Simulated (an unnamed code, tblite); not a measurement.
Spin states of Cu(IH)(SeMe) (C4H7CuN2Se), each relaxed with PBE0-D4/def2-SVP in the unnamed code. Electronic energies in the gas phase.

The xTB rows come from tblite. LC-ωPBE has ω = 0.4 bohr⁻¹.

Singlet geometry:

```xyz
15

Cu    1.097   -0.653   -0.150
C     0.048    0.941   -0.177
N    -0.681    1.456   -1.192
C    -1.323    2.625   -0.850
C    -0.989    2.867    0.444
N    -0.161    1.832    0.818
H    -0.729    1.009   -2.099
H    -1.954    3.182   -1.537
H    -1.269    3.677    1.111
H     0.261    1.725    1.732
Se    2.377   -2.526   -0.130
C     1.018   -3.833    0.427
H     0.610   -3.594    1.419
H     1.502   -4.818    0.481
H     0.193   -3.892   -0.297
```

Triplet geometry:

Cartesian coordinates in Å:
```
Cu -0.651 1.214 1.339
C -0.223 0.416 -0.422
N 0.930 0.496 -1.121
C 0.942 -0.324 -2.229
C -0.261 -0.954 -2.236
N -0.939 -0.484 -1.131
H 1.694 1.096 -0.837
H 1.784 -0.392 -2.912
H -0.678 -1.683 -2.925
H -1.869 -0.772 -0.857
Se -1.581 2.936 2.506
C 0.114 -0.204 2.560
H -0.398 -1.151 2.327
H -0.052 0.092 3.604
H 1.188 -0.287 2.335
```

Run but left out: HF/STO-3G (triplet: ⟨S²⟩ 2.49, where a pure state has 2.00).

Only these spin states were relaxed. The triplet has other bonds than the singlet, so the gap mixes isomer and spin.

Task: Estimate which spin state lies lowest at each of these levels, and by how much: GFN1-xTB; GFN2-xTB; HF/def2-TZVP; PBE-D4/def2-TZVP; r2SCAN-D4/def2-TZVP; PBE0-D4/def2-TZVP; LC-ωPBE/def2-TZVP.

Result: 
```tsv
level	triplet − singlet (kcal/mol)	lowest of these
GFN1-xTB	61.2	singlet
GFN2-xTB	45.3	singlet
HF/def2-TZVP	27.4	singlet
PBE-D4/def2-TZVP	46.3	singlet
r2SCAN-D4/def2-TZVP	43.3	singlet
PBE0-D4/def2-TZVP	50.4	singlet
LC-ωPBE/def2-TZVP	52.3	singlet
```

Change of the triplet − singlet gap on mixing in exact exchange, in kcal/mol: PBE to PBE0 (25 % exact exchange) 4.1. The xTB methods have no spin-polarisation term.

```csv
state,donor atoms,mean metal–ligand distance (Å),range (Å),Mulliken spin on the metal (PBE0)
singlet,2,2.089,1.91–2.27,0
triplet,3,2.093,1.98–2.28,0.27
```

⟨S²⟩ at PBE0-D4/def2-TZVP: singlet 0.00 (pure 0.00), triplet 2.01 (pure 2.00). The unpaired electrons of the triplet sit mostly on the ligands.

Cost (inputs of 15 atoms), wall time on Arm Neoverse V1: PBE-D4/def2-TZVP single point in the unnamed code (2 runs), 7 to 16 s each on 4 threads; r2SCAN-D4/def2-TZVP single point in the unnamed code (2 runs), 14 to 46 s each on 4 threads; PBE0-D4/def2-TZVP single point in the unnamed code (2 runs), 23 to 39 s each on 4 threads; LC-wPBE/def2-TZVP single point in the unnamed code (2 runs), 9.5 to 53 s each on 4 threads; PBE0-D4/def2-SVP relaxation in the unnamed code (2 runs), 34 s to 4.6 min each on 4 threads. The hosts were shared, so the times are rough. The unnamed code was a development build.
